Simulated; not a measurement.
Compare A (`C[SiH2][SiH](C)F`) with its isomer B (`C[SiH2]C[SiH2]F`).

Calculated with an electronic-structure code (gas phase, PBE0-D4/def2-TZVP geometries, no zero-point term in ΔE). CCSD(T)/CBS adds triple-zeta CCSD(T) − MP2 to the extrapolated MP2 energy (def2 sets, frozen cores). DFT in def2-TZVPP. B3LYP here is the variant with VWN-RPA as its local correlation; programs differ in this. One conformer a species, not always the lowest.

A:

Z-matrix (Å, degrees):
```
C
Si 1 1.876
H 1 1.092 2 110.9
H 1 1.092 2 110.5 3 120.1
H 1 1.092 2 110.7 3 -120.2
Si 2 2.346 1 112.0 3 -179.5
H 2 1.493 1 110.4 3 60.5
H 2 1.492 1 110.4 3 -57.7
F 6 1.614 2 108.2 1 55.5
C 6 1.861 2 113.4 1 176.0
H 6 1.492 2 110.5 1 -60.4
H 10 1.093 6 110.8 2 -178.1
H 10 1.092 6 111.3 2 -57.3
H 10 1.094 6 110.0 2 62.4
```

B:

```xyz
14

C     0.2957    1.7931    0.9208
Si   -0.0805    1.0146   -0.7335
C     0.4868   -0.7781   -0.7951
Si   -0.4976   -1.9636    0.2302
F    -0.6056   -1.4109    1.7356
H    -0.0449    2.8307    0.9468
H     1.3708    1.7865    1.1173
H    -0.1992    1.2462    1.7261
H     0.5980    1.7735   -1.8222
H    -1.5460    1.0570   -1.0032
H     0.4220   -1.1241   -1.8345
H     1.5430   -0.8306   -0.5090
H    -1.8811   -2.0915   -0.2922
H     0.1386   -3.3027    0.3130
```

Q: Which isomer does CCSD(T)/CBS put lower? Give the gap. (Best estimate.)

A: the program gave: B, by 3.9 kcal/mol.

Q: Give E(B) − E(A) in kcal/mol with CCSD(T)/def2-TZVPP, CCSD/def2-TZVPP, B3LYP, r2SCAN-D4, HF/def2-TZVPP, PBE0-D4, MP2/def2-TZVPP. (An estimate is asked.)

A: the program gave: CCSD(T)/def2-TZVPP -4.1, CCSD/def2-TZVPP -4.2, B3LYP -1.9, r2SCAN-D4 -2.5, HF/def2-TZVPP -4.7, PBE0-D4 -1.5, MP2/def2-TZVPP -5.7. None reverses the order clearly.

Largest T1 diagnostic: 0.011.

From PBE to PBE0 (25 % exact exchange), in def2-TZVPP and without D4, E(B) − E(A) moves by −1.3 kcal/mol. The D4 term adds −0.8 kcal/mol with B3LYP and −0.4 kcal/mol with PBE0; it sums over pairs of atoms, weighted by their polarisabilities, and B3LYP, whose exchange is more repulsive, gets the larger term.

Wall times of runs on species here (14 atoms): PBE0-D4/def2-TZVPP single point (2 runs), 1.9 to 4.7 s each; r2SCAN-D4/def2-TZVPP single point (2 runs), 2.5 to 7 s each; PBE0-D4/def2-TZVP relaxation (2 runs), 13 to 58 s each; PBE0-D4/def2-TZVP vibrational analysis, 1.8 min; CCSD(T)/def2-TZVPP single point (2 runs), 4.3 to 15 min each. They ran on 4 threads of AMD EPYC 9R45 or Arm Neoverse V1. The hosts were shared, and the program was a development build.
